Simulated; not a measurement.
`F[CH2][ZnH]` + `C[SiH2]N` → `C[SiH2][NH][ZnH]` + `CF` at 298.15 K and 1 bar (ligand exchange at a Zn–C bond).

Program: an electronic-structure code. Geometries: PBE0-D4/def2-TZVP. ΔE: electronic, gas phase. CBS: MP2 limit from def2 TZ/QZ plus the TZ coupled-cluster correction, frozen cores. This one scheme is used for every species. Scalar relativity is left out up to krypton. Each species was taken in one conformer, which may not be the lowest.

| species | CCSD(T)/CBS energy (Eh) | H − E (kJ/mol) | S (J/(mol·K)) |
| --- | --- | --- | --- |
| `F[CH2][ZnH]` | -1917.98456 | 105.5 | 287.7 |
| `C[SiH2]N` | -386.08232 | 225.7 | 304.4 |
| `C[SiH2][NH][ZnH]` | -2164.46335 | 220.6 | 357.3 |
| `CF` | -139.63461 | 113.4 | 222.6 |

H − E and S are ideal-gas, rigid-rotor, harmonic terms from PBE0-D4/def2-TZVP, for one conformer and one mirror image of each species. 1 Eh = 2625.50 kJ/mol, R = 8.31446 J/(mol·K).

Problem. By hand: ΔE, ΔH, ΔS and ΔG.

Solution. ΔE = (-2164.46335) + (-139.63461) − (-1917.98456) − (-386.08232) = -0.03108 Eh = -81.6 kJ/mol. Δ(H − E) = 220.6 + 113.4 − 105.5 − 225.7 = 2.8, so ΔH = -78.8 kJ/mol. ΔS = 357.3 + 222.6 − 287.7 − 304.4 = -12.2 J/(mol·K). ΔG = -78.8 − 298.15 × (-12.2)/1000 = -75.2 kJ/mol.

Problem. By hand: the equilibrium constant, and the temperature at which ΔG would vanish if ΔH and ΔS stayed fixed.

Solution. log₁₀ K = −ΔG/(RT ln 10) = 13.2. ΔG = 0 at ΔH/ΔS = 6459 K, far beyond where these terms or the molecules hold.

The number of gas molecules stays the same, so ΔS is small and ΔH decides. A doubt of 5 kJ/mol in ΔE shifts log₁₀ K by 0.9 here. Other conformers and mirror images would add mixing entropy, several J/(mol·K) or more a flexible species. Modes under 60 cm⁻¹, often nearly free rotors, make the harmonic entropy too high. These are equilibria of isolated gas molecules and say nothing of rates. Largest T1 diagnostic: 0.014 (customary marks: 0.02 for closed shells, 0.045 for open ones).

Wall times of runs on species here (5 to 11 atoms): PBE0-D4/def2-TZVP relaxation (4 runs), 4.2 to 52 s each; PBE0-D4/def2-TZVP vibrational analysis (4 runs), 7.5 s to 2.6 min each. They ran on 2 to 4 threads of Intel Xeon Platinum 8175M or Intel Xeon Platinum 8488C (where recorded). Some hosts were shared with other jobs. The program was a development build.
